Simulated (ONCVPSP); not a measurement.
neptunium: one change to an ONCV potential, before and after

ONCVPSP 4.0.1 input, shortened (lines: element, Z, core and valence counts, functional; n l f; lmax; l rc ep ncon nbas qcut; lloc lpopt rc5 dvloc0; l nproj debl; icmod fcfact rcfact), LDA (Perdew-Zunger), non-relativistic:

```
  Np 93.00   13    4        3      upf
    1    0    2.00
    2    0    2.00
    2    1    6.00
    3    0    2.00
    3    1    6.00
    3    2   10.00
    4    0    2.00
    4    1    6.00
    4    2   10.00
    4    3   14.00
    5    0    2.00
    5    1    6.00
    5    2   10.00
    5    3    4.00
    6    0    2.00
    6    1    6.00
    6    2    1.00
    3
    0    2.40    0.00    4    7    5.40
    1    3.10    0.00    4    7    4.10
    2    3.85    0.00    4    9    4.20
    3    1.85    0.00    5    9    9.10
    4    5    1.70    2.00
    0    2    3.20
    1    2    2.80
    2    2    1.80
    3    2    3.30
    3    2.25    1.40
```

In the s channel the program set the typed energies aside and used -1.811, 0.050 Ha. In the p channel the program set the typed energies aside and used -1.290, 0.050 Ha.

Change: f: rc 1.6; local potential polynomial inside 1.60 bohr (lpopt 5, dvloc0 2 Ha).

Cutoffs: the cutoffs (Ha) at which the residual kinetic energy of the hardest occupied pseudo-wave falls to 1 and 0.1 mHa per electron; they do not see the model core or the augmentation charge, which bear on the density cutoff. Errors are all-electron minus pseudo energies relative to the spin-unpolarised reference configuration.

Q: Predict the effect on cutoff, ghosts and configuration errors.

A: The potential gets harder (36 Ha and 40 Ha → 43 Ha and 117 Ha); a bound ghost appears in s, which as a rule spoils a file; the number of tests with a reliable result goes from 4 to 3; of the 3 tests that both files solve, the error grows in 2 and shrinks in 0 by more than 15 % and 0.3 meV (median size 0.1 → 1.9 meV); the range in which the s phases agree widens (upper end 1.4 → at the end of the scan). A smaller radius makes the pseudo-wave follow the all-electron one further in, where it bends more sharply, so more plane waves are needed.

| quantity | base | changed |
| --- | --- | --- |
| cutoff, loose | 36 Ha | 43 Ha |
| cutoff, tight | 40 Ha | 117 Ha |
| loose cutoff by channel | s 9.9 Ha, p 4.7 Ha, d 5.1 Ha, f 36 Ha | s 9.9 Ha, p 4.7 Ha, d 5.1 Ha, f 43 Ha |
| bound ghosts | none | s |
| GHOST(+) flags under 300 eV | s at 37.9 eV | p at 59.4 eV |
| tests with a reliable result | 4 of 4 | 3 of 4 |
| error for 5f4 6s2 6p6 6d1 7s2, meV [ΔE -16.47 eV] | -0.1 | -1.9 |
| error for 5f4 6s2 6p6 6d1 7s1, meV [ΔE -10.62 eV] | +0.1 | -0.6 |
| error for 5f4 6s2 6p6 6d0, meV [ΔE 19.48 eV] | +4.2 | +4.0 |
| s: phases at 2.43 bohr within 0.05 rad from the reference energy up to (Ha; the scan ends near 5) | 1.4 | to the end of the scan |
| p: phases at 3.15 bohr within 0.05 rad from the reference energy up to (Ha; the scan ends near 5) | 2.0 | 1.8 |
| d: phases at 3.90 bohr within 0.05 rad from the reference energy up to (Ha; the scan ends near 5) | 2.1 | 2.1 |
| rms error of d²Exc/dni dnj with the model core, mHa | 4.00 | 4.07 |

 A true bound ghost makes a file unfit for plane-wave use even where its test errors are small: the radial tests pick states by their node count and pass the ghost by.

The phases are scanned on a grid, which can step over a narrow ghost, so a range of agreement may be shorter than given.

Run times: of two timed runs behind this, the shorter took 5.5 s of wall time and the longer 5.6 s, on one thread (processor not recorded).
